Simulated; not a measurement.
Reactions of C2H5GeNO, SMILES `C=[N][GeH]1[CH2][O]1`.

Isolated molecules relaxed with PBE0-D4/def2-TZVP; ΔE leaves out vibrations. CCSD(T)/CBS is the MP2 limit (def2-TZVPP, def2-QZVPP) plus CCSD(T) − MP2 in def2-TZVPP, frozen cores. This one scheme is used for every species, atoms too. Functionals use def2-TZVPP. No spin–orbit coupling; open shells (•) take unrestricted orbitals. Spin–orbit coupling would lower the free atoms: a little for C, O; clearly for Ge. For Ge outer-core shells are correlated without core-valence functions, so the limit isn't a true one: a few kJ/mol of doubt a bond, and 10 to 20 or more in all where bonds break to atoms. Scalar relativity is left out up to krypton. One conformer a species, not always the lowest.

```tsv
reaction	CCSD(T)/CBS(def2) (kcal/mol)
`C=[N][GeH]1[CH2][O]1` → `[GeH3][CH]1N=CO1`	8.2
`C=[N][GeH]1[CH2][O]1` + H₂O → `[OH][GeH]1[CH2][O]1` + `C=N`	-3.2
`C=[N][GeH]1[CH2][O]1` → `N=C1[CH2][GeH2][O]1`	-33.0
`C=[N][GeH]1[CH2][O]1` → `[OH][GeH2][C]1=CN1`	26.0
`C=[N][GeH]1[CH2][O]1` → `N=[C]1[CH2][GeH]1[OH]`	?
`C=[N][GeH]1[CH2][O]1` + HCl → `[Cl][GeH]1[CH2][O]1` + `C=N`	-14.4
`C=[N][GeH]1[CH2][O]1` + H–F → `[F][GeH]1[CH2][O]1` + `C=N`	?
`C=[N][GeH]1[CH2][O]1` → 2 C• + Ge• + 5 H• + N• + O•	872.2
`C=[N][GeH]1[CH2][O]1` + BH₃ → `[BH2][GeH]1[CH2][O]1` + `C=N`	?
`C=[N][GeH]1[CH2][O]1` + SiH₄ → `[SiH3][GeH]1[CH2][O]1` + `C=N`	-4.6
```

(1) Fill in the missing values. (Best estimate.)

Largest T1 diagnostic: 0.018, for `[BH2][GeH]1[CH2][O]1`.

Answers

(1) The program gave: `C=[N][GeH]1[CH2][O]1` → `N=[C]1[CH2][GeH]1[OH]`: -3.0 kcal/mol; `C=[N][GeH]1[CH2][O]1` + H–F → `[F][GeH]1[CH2][O]1` + `C=N`: -9.2 kcal/mol; `C=[N][GeH]1[CH2][O]1` + BH₃ → `[BH2][GeH]1[CH2][O]1` + `C=N`: -2.9 kcal/mol.

Wall-clock times of runs on species here (2 to 10 atoms): PBE0-D4/def2-TZVPP single point (16 runs), 0.15 to 4.2 s each on 2 to 4 threads; PBE0-D4/def2-TZVP vibrational analysis (10 runs), 0.8 s to 3 min each on 2 threads; MP2/def2-QZVPP single point (10 runs), 9.5 to 32 s each on 2 to 4 threads; CCSD(T)/def2-TZVPP single point (16 runs), 0.25 s to 3.6 min each on 2 to 4 threads. They ran on various AMD EPYC, Arm Neoverse and Intel Xeon processors (where recorded). Some hosts were shared, so the times are rough. The program was a development build.
